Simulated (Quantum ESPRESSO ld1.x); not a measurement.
Rn52+, configuration [Ar] 3d10 4s2 4p4.

All-electron calculation, scalar-relativistic Kohn-Sham, LDA (Slater exchange, Perdew-Wang correlation), spin-polarised, spherical densities, point nucleus; open shells are filled with parallel spins first. Program: ld1.x of Quantum ESPRESSO 7.5.

Energy parts (hartree):
total: -21504.338
kinetic: 24959.850
electron-nucleus: -50126.665
Hartree: 3956.685
exchange-correlation: -294.208

Orbitals (lengths in bohr, moments of r in powers of bohr; r(max) is where P^2 peaks):
orbital	occ.	eigenvalue (hartree)	<r>	r(max)	<r^4>	<r^2>
1s up	1	-3727.18	0.01504	0.009123	2.781e-07	0.0003151
1s down	1	-3727.07	0.01504	0.009123	2.781e-07	0.0003151
2s up	1	-763.393	0.06317	0.05339	0.00003907	0.004739
2s down	1	-763.329	0.06317	0.05339	0.00003907	0.004739
2p up	3	-663.212	0.05792	0.04488	0.00003347	0.004105
2p down	3	-663.126	0.05792	0.04488	0.00003347	0.004105
3s up	1	-260.925	0.1608	0.1496	0.001304	0.02957
3s down	1	-260.832	0.1608	0.1496	0.001302	0.02955
3p up	3	-232.391	0.1628	0.1504	0.001454	0.03069
3p down	3	-232.288	0.1628	0.1504	0.001452	0.03067
3d up	5	-206.128	0.1469	0.1221	0.001075	0.02510
3d down	5	-206.035	0.1469	0.1221	0.001072	0.02508
4s up	1	-125.243	0.3201	0.3165	0.01838	0.1153
4s down	1	-124.889	0.3201	0.3163	0.01839	0.1153
4p up	3	-114.551	0.3316	0.3287	0.02170	0.1245
4p down	1	-114.198	0.3317	0.3285	0.02173	0.1245

The highest occupied level is 4p down at -3107.5 eV. For comparison, the ionisation energy in NIST's Atomic Spectra Database is 3082 eV (theoretical). In exact Kohn-Sham theory the highest level is minus the ionisation energy, but local and semilocal functionals leave it too shallow, through self-interaction and a potential that decays too fast; potentials with the right tail come closer. Spin moment in Bohr magnetons: 2. The density falls to 0.001 e/bohr^3 at r = 0.84 bohr.

Beside tabulated values, note that scalar-relativistic runs lack spin-orbit coupling.

Time and hardware: the calculation behind this took 0.77 s (wall time) on one thread (processor not recorded).
